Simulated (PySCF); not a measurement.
Choosing a molecule for a target property.

All species are isolated and taken at one optimised geometry, non-relativistic unless stated; the electronic structure was computed with PySCF and density fitting.

The conformers computed, where there is a choice (atom-mapped SMILES and torsion angles):
- `[CH3:1][C:2]([CH3:3])=[C:4]([CH:5]=[O:6])[CH2:7][SiH2:8][Cl:9]`: C2–C4–C5–O6 -179°, C2–C4–C7–Si8 176°, C4–C7–Si8–Cl9 -177°
- `[CH3:1][CH2:2][CH2:3][n:4]1[n:5][c:6]([SiH3:7])[c:8]([CH:9]=[O:10])[n:11]1`: C1–C2–C3–N4 -67°, C2–C3–N4–N5 103°, C6–C8–C9–O10 0°
- `[CH2:1]=[CH:2][SiH2:3][P:4]([SiH3:5])[SiH2:6][N:7]=[CH2:8]`: C1–C2–Si3–P4 130°, C2–Si3–P4–Si5 -70°, Si3–P4–Si6–N7 154°, P4–Si6–N7–C8 104°
- `[CH:1]#[C:2][c:3]1[cH:4][cH:5][n:6][n:7]1[CH:8]1[CH2:9][CH2:10]1`: N6–N7–C8–C9 35°
- `[CH3:1][c:2]1[n:3][n:4][c:5]([CH:6]=[O:7])[n:8]1[SiH:9]([CH3:10])[CH3:11]`: N4–C5–C6–O7 180°, C5–N8–Si9–C10 -67°
- `[CH3:1][CH2:2][C@H:3]1[CH:4]=[CH:5][P@@H+:6]([CH3:7])[CH:8]=[CH:9]1`: C1–C2–C3–C4 -65°

(1) Wanted: HOMO–LUMO gap below 6.1 eV (PBE0/pcSseg-1) and dipole moment below 3 D (PBE0/pcSseg-1), at GFN2-xTB geometries. Which candidate meets both?
A. `N(=C)[SiH2]P([SiH2]C=C)[SiH3]`
B. `C#Cc1ccnn1C1CC1`
C. `CCCn1nc([SiH3])c(C=O)n1`
D. `CC(C)=C(C=O)C[SiH2]Cl`

(2) Wanted: smallest rotational constant below 0.6 GHz (GFN2-xTB) and HOMO energy below -7 eV (PBE0/pcSseg-1), at GFN2-xTB geometries. Which candidate meets both?
A. `CC1=NN=C(C=O)N1[SiH](C)C`
B. `CC[C@H]1C=C[P@@H+](C)C=C1`
C. `CC(C)=C(C=O)C[SiH2]Cl`
D. `C#Cc1ccnn1C1CC1`

Results:

(1) A. Computed values:
| species | HOMO–LUMO gap | dipole moment |
| --- | --- | --- |
| CC(C)=C(C=O)C[SiH2]Cl | 5.44 eV | 7.40 D |
| N(=C)[SiH2]P([SiH2]C=C)[SiH3] | 5.83 eV | 0.68 D |
| CCCn1nc([SiH3])c(C=O)n1 | 5.97 eV | 3.80 D |
| C#Cc1ccnn1C1CC1 | 6.17 eV | 1.63 D |

(2) C. Computed values:
```csv
species,smallest rotational constant,HOMO energy
CC(C)=C(C=O)C[SiH2]Cl,0.476 GHz,-7.72 eV
CC1=NN=C(C=O)N1[SiH](C)C,0.664 GHz,-7.58 eV
C#Cc1ccnn1C1CC1,0.833 GHz,-6.84 eV
CC[C@H]1C=C[P@@H+](C)C=C1,1.007 GHz,-12.27 eV
```

Time and hardware: 6 timed runs behind this (PBE0/pcSseg-1 NMR shielding; inputs of 18 to 23 atoms) took 50 s to 3.1 min of wall time each (median 76 s), on one thread of various Arm Neoverse and Intel Xeon processors (where recorded). Some hosts were shared, so the times are rough.
